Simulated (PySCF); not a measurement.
# Peak assignment

Bonds: Hf1-C2, Hf1-C4, Hf1-C5, Hf1-C6, Hf1-C7, C2-C3, C2-C4, C2-C7, C4-C5, C5-C6, C6-C7. Hf1 carries H15, H16, H17; C3 carries H8, H9, H10; C4 carries H11; C5 carries H12; C6 carries H13; C7 carries H14.

Single conformer, scalar relativity only through the core potential, in vacuum, averaged over atoms made equivalent by symmetry, fast rotation or ring inversion. Shieldings: GIAO KT2/pcSseg-1 (def2-TZVP on Hf); PBE0-D3(BJ)/def2-SVP geometry; PySCF.

Referencing at the same level of theory: 13C, 1H against TMS.

Task: Assign these signals to the numbered atoms. 13C{1H} NMR (computed): δ 130.6 (C), 110.4 (CH), 101.3 (CH), 15.8 (CH3).

Result: 
130.6 → C2, carbon bonded to 3 C, Hf
110.4 → C5/C6, carbon bonded to 2 C, Hf, H
101.3 → C4/C7, carbon bonded to 2 C, Hf, H
15.8 → C3, carbon bonded to C, 3 H

Task: Assign these signals to the numbered atoms. 1H NMR (400 MHz, computed): δ 6.63 (m, 2H), 6.43 (m, 2H), 5.47 (m, 3H), 2.15 (s, 3H).

Result: 
6.63 → H11/H14, hydrogen on a carbon bonded to 2 C, Hf
6.43 → H12/H13, hydrogen on a carbon bonded to 2 C, Hf
5.47 → H15/H16/H17, hydrogen on a Hf bonded to 5 C
2.15 → H8/H9/H10, hydrogen on a carbon bonded to C

Hf is described by an effective core potential, so it has no shielding of its own here; spin–orbit effects on the atoms bonded to it, which can be large, are absent, and the values of these neighbours are rough. Shifts are as computed, not scaled to solution data. Of 1211 compounds with measured shifts, 218 miss one by over three times the rms of a fit or turn the order of signals round; such compounds aren't used in these exercises. Multiplicities follow the n + 1 count of equivalent neighbours, as no J values were calculated; m marks all less simple cases, F and P coupling included.

The KT2/pcSseg-1 Hf:def2-TZVP NMR shielding run behind this (17 atoms in its input) took 1.9 min of wall time on one thread of Intel Xeon at 2.5 GHz, with a peak memory of 1.3 GiB. The host was shared, so the time is rough.
